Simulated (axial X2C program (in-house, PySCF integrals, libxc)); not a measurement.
How long does MtC take?

A bond scan computed with an axial X2C code built on PySCF integrals. Basis: Mt dyall-cv3z [14s16p12d9f4g], C dyall-v3z [7s6p2d1f] (cores contracted in-house).

Input file and command:
```json
{
 "zs": [
  109,
  6
 ],
 "q": 0,
 "bas": [
  "dyall-cv3z",
  "dyall-v3z"
 ],
 "levels": [
  "PBE0",
  "HF",
  "BP86"
 ],
 "cc": true,
 "r0": 1.92,
 "thr": -2.0,
 "nmax": 90,
 "npts": 10,
 "nst": 2,
 "ntry": 6
}
```
```bash
python so2c.py task.json out
```

Keys: zs atomic numbers; q charge; bas basis sets; levels methods; cc coupled cluster on or off; r0 starting distance in Å; thr threshold in hartree for freezing inner shells (an s shell follows its p shell); nmax most natural virtual spinors; npts points on the curve; nst determinants followed; ntry starts of the search. HF also brings MP2.

Hardware: 1 thread of Arm Neoverse V1 (shared host).

Wall time of one point of each curve, integrals apart:

```
Hamiltonian                                level  points  seconds a point
  spin-free                                 PBE0       6              1.1
  spin-free                                   HF       6              1.1
  spin-free  CCSD(T) (13 electrons, 90 virtuals)       6              7.7
  spin-free                                 BP86       6             0.49
         2c                                 PBE0       6              1.8
         2c                                   HF       6              3.8
         2c  CCSD(T) (13 electrons, 90 virtuals)       6               12
         2c                                 BP86       6             0.56
```

The rest:

Search with its distance optimisation 89 s, atoms 36 s, whole task 290 s. Coupled cluster runs on the points near the minimum only. The program drops outer points, and coupled cluster, when its time limit (not in the input) nears; MP2, further determinants and curves that did not converge are not in the table.
